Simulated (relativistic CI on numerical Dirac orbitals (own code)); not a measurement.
**Level scheme of Ts¹⁴⁺**

These numbers are calculated, not measured: Dirac-Coulomb-Breit CI, orbitals from a KLI potential per configuration, model QED, unscaled Slater integrals (own radial code, finite nucleus).

Configuration list (outside the closed core [Xe] 4f14 5d10 5f14 6s2): 6p6.6d3, 6p6.6d2.7s, 6p6.6d2.6f, 6p5.6d4, 6p6.6d2.7p, 6p6.6d.7s.7p, 6p6.6d.6f.7s, 6p6.6d2.5g, 6p6.6d2.6g, 6p6.6d2.7d, 6p6.6d.7s2, 6p6.6f.7s2, 6p6.7s2.7p, 6p6.5g.7s2, 6p6.6g.7s2, 6p6.6d.6f2, 6p6.6f2.7s, 6p6.6f3, 6p6.6f2.7p, 6p6.5g.6f2, 6p6.6f2.6g, 6p6.6d.5g2, 6p6.5g2.7s, 6p6.5g2.6f, 6p6.5g2.7p, 6p6.5g3, 6p6.5g2.6g, 6p6.6d.5g.7s, 6p6.5g.6f.7s, 6p6.5g.7s.7p, 6p6.5g.6g.7s, 6p6.6d.7p2, 6p6.7s.7p2, 6p6.6f.7p2, 6p6.7p3, 6p6.5g.7p2, 6p6.6g.7p2. Double excitations out of closed p, d and f shells are left out; levels of such configurations are missing from the list, as are those of other unlisted configurations, and high levels can miss mixing partners. These lack a partner that the ground configuration has and come out too high: 6p6.6d2.7d.

The lowest level is 6p6.6d3 4F_3/2, with 47 % of that term; Hund's rules for 6p6.6d3 give 4F with J = 3/2, in agreement.

```csv
No.,Configuration,Term,J,E (cm⁻¹),%,Landé g,jj configuration (%)
1,6p6.6d3,4F,3/2,0,47,0.707,6d3/2^3 (97)
2,6p6.6d3,4F,5/2,56081,83,1.058,6d3/2^2 6d5/2 (98)
3,6p6.6d3,4P,3/2,63057,38,1.190,6d3/2^2 6d5/2 (98)
4,6p6.6d3,2G,7/2,69110,47,1.056,6d3/2^2 6d5/2 (95)
5,6p6.6d3,4P,1/2,69238,57,1.809,6d3/2^2 6d5/2 (99)
6,6p6.6d3,2H,9/2,70419,44,1.051,6d3/2^2 6d5/2 (98)
7,6p6.6d3,4P,5/2,96818,40,1.283,6d3/2^2 6d5/2 (92)
8,6p6.6d3,4F,7/2,123745,62,1.112,6d3/2 6d5/2^2 (97)
9,6p6.6d3,4F,9/2,129894,52,1.141,6d3/2 6d5/2^2 (97)
10,6p6.6d3,4P,3/2,134054,41,1.134,6d3/2 6d5/2^2 (99)
11,6p6.6d3,2P,1/2,136228,56,1.526,6d3/2 6d5/2^2 (99)
12,6p6.6d3,2D,5/2,140937,39,1.265,6d3/2 6d5/2^2 (92)
13,6p6.6d3,2H,11/2,142649,100,1.090,6d3/2 6d5/2^2 (100)
14,6p6.6d3,2D,5/2,149797,46,1.110,6d3/2 6d5/2^2 (96)
15,6p6.6d3,2F,7/2,151953,80,1.099,6d3/2 6d5/2^2 (97)
16,6p6.6d3,2D,3/2,172773,71,0.938,6d3/2 6d5/2^2 (90)
17,6p6.6d3,2G,9/2,196566,51,1.159,6d5/2^3 (98)
18,6p6.6d3,2D,3/2,211530,52,1.092,6d5/2^3 (90)
19,6p6.6d3,2D,5/2,224296,61,1.167,6d5/2^3 (94)
20,6p6.6d2.7s,4F,3/2,271433,79,0.493,6d3/2^2 7s (98)
21,6p6.6d2.7s,4F,5/2,279402,47,1.041,6d3/2^2 7s (96)
22,6p6.6d2.7s,4P,1/2,302545,61,2.245,6d3/2^2 7s (95)
23,6p6.6d2.7s,4F,7/2,335932,88,1.222,6d3/2 6d5/2 7s (98)
24,6p6.6d2.7s,4F,5/2,341532,50,1.124,6d3/2 6d5/2 7s (97)
25,6p6.6d2.7s,4P,3/2,348637,85,1.573,6d3/2 6d5/2 7s (99)
26,6p6.6d2.7s,2F,5/2,353866,49,1.175,6d3/2 6d5/2 7s (99)
27,6p6.6d2.7s,2G,9/2,354244,58,1.203,6d3/2 6d5/2 7s (94)
28,6p6.6d2.7s,2P,3/2,362077,43,1.075,6d3/2 6d5/2 7s (94)
29,6p6.6d2.7s,2G,7/2,362950,72,0.958,6d3/2 6d5/2 7s (99)
30,6p6.6d2.7s,2P,1/2,368380,73,1.166,6d3/2 6d5/2 7s (96)
31,6p6.6d2.7s,4F,9/2,409176,58,1.240,6d5/2^2 7s (94)
32,6p6.6d2.7s,2D,5/2,419658,51,1.343,6d5/2^2 7s (99)
33,6p6.6d2.7p,4G°,5/2,421089,53,0.745,6d3/2^2 7p1/2 (98)
34,6p6.6d2.7s,2F,7/2,423398,62,1.087,6d5/2^2 7s (98)
35,6p6.6d2.7s,2P,3/2,431120,54,1.122,6d5/2^2 7s (95)
36,6p6.6d2.7p,2D°,3/2,435244,41,0.781,6d3/2^2 7p1/2 (96)
37,6p6.6d2.7s,2S,1/2,452237,71,1.924,6d5/2^2 7s (97)
38,6p6.6d2.7p,2P°,1/2,453465,41,0.650,6d3/2^2 7p1/2 (96)
39,6p6.6d2.7p,4G°,7/2,490686,56,1.019,6d3/2 6d5/2 7p1/2 (98)
40,6p6.6d2.7p,4F°,5/2,492666,35,1.097,6d3/2 6d5/2 7p1/2 (98)
41,6p6.6d2.7p,4D°,3/2,501531,30,1.192,6d3/2 6d5/2 7p1/2 (97)
42,6p6.6d2.7p,4P°,1/2,504622,46,1.765,6d3/2 6d5/2 7p1/2 (98)
43,6p5.6d4,4P°,3/2,506345,20,1.494,6p3/2^3 6d3/2^4 (87)
44,6p6.6d2.7p,2H°,9/2,507196,46,1.038,6d3/2 6d5/2 7p1/2 (96)
45,6p6.6d2.7p,2D°,5/2,507334,26,1.116,6d3/2 6d5/2 7p1/2 (95)
46,6p6.6d2.7p,4D°,3/2,513183,32,1.329,6d3/2 6d5/2 7p1/2 (92)
47,6p6.6d2.7p,2F°,7/2,513832,42,1.132,6d3/2 6d5/2 7p1/2 (93)
48,6p5.6d4,6D°,5/2,550254,32,1.526,6p3/2^3 6d3/2^3 6d5/2 (90)
49,6p5.6d4,6D°,7/2,561812,26,1.340,6p3/2^3 6d3/2^3 6d5/2 (81)
50,6p5.6d4,4P°,1/2,563952,30,1.829,6p3/2^3 6d3/2^3 6d5/2 (94)
51,6p5.6d4,4F°,9/2,564792,30,1.262,6p3/2^3 6d3/2^3 6d5/2 (87)
52,6p5.6d4,2D°,3/2,566549,26,1.267,6p3/2^3 6d3/2^3 6d5/2 (90)
53,6p6.6d2.7p,4D°,7/2,568128,33,1.212,6d5/2^2 7p1/2 (93)
54,6p6.6d2.7p,2G°,9/2,570071,34,1.115,6d5/2^2 7p1/2 (93)
55,6p6.6d.7s2,2D,3/2,571803,98,0.798,6d3/2 (98)
56,6p5.6d4,2G°,7/2,574540,22,1.070,6p3/2^3 6d3/2^3 6d5/2 (85)
57,6p6.6d2.7p,2P°,3/2,575872,28,1.348,6d5/2^2 7p1/2 (95)
58,6p5.6d4,4G°,11/2,576116,35,1.186,6p3/2^3 6d3/2^3 6d5/2 (92)
59,6p6.6d2.7p,2F°,5/2,576321,35,1.102,6d5/2^2 7p1/2 (92)
60,6p5.6d4,4G°,5/2,580638,23,0.907,6p3/2^3 6d3/2^3 6d5/2 (72)
61,6p5.6d4,4D°,3/2,584520,23,1.438,6p3/2^3 6d3/2^3 6d5/2 (84)
62,6p5.6d4,2F°,5/2,586872,19,1.009,6p3/2^3 6d3/2^3 6d5/2 (72)
63,6p5.6d4,4D°,5/2,593452,21,1.211,6p3/2^3 6d3/2^3 6d5/2 (76)
64,6p5.6d4,2G°,9/2,598101,26,1.135,6p3/2^3 6d3/2^3 6d5/2 (80)
65,6p6.6d2.6f,4F°,3/2,598475,22,0.795,6d3/2^2 6f5/2 (50)
66,6p6.6d2.6f,2P°,1/2,598871,32,0.960,6d3/2^2 6f5/2 (66)
67,6p5.6d4,4F°,7/2,600786,27,1.171,6p3/2^3 6d3/2^3 6d5/2 (80)
68,6p6.6d2.7p,2P°,1/2,603600,72,0.672,6d5/2^2 7p1/2 (90)
69,6p6.6d2.6f,4H°,7/2,604705,47,0.822,6d3/2^2 6f5/2 (90)
70,6p6.6d2.6f,4I°,9/2,606519,54,0.847,6d3/2^2 6f5/2 (87)
```

Energies count from the lowest computed level; ° marks odd parity. Filled j subshells are mostly left out of the jj labels.

The mean weight of the leading LS term, summed over parents, in these 70 levels is 48 %, and that of the leading jj configuration (from the same eigenvectors) 92 %, so jj coupling describes them better and the LS labels are nominal.

At this charge energies of transitions that change n are usually good to better than 1 %, and those within a shell (Δn = 0) to a few per cent. Terms inside the open d or f shell come out 10 to 20 % too wide with unscaled integrals. Levels and lines within the n = 5 or 6 shells can be off by up to 10 % or somewhat more, and those that change n by about 2 %, since core polarisation is missing.

LS names give the leading component of a level, which can be under half, so a name can repeat, a term be missing and a line seem to break the LS rules.

The run behind this took 8.6 s (wall time) on one thread of Arm Neoverse N1. The host was shared with other jobs, which can slow a run.
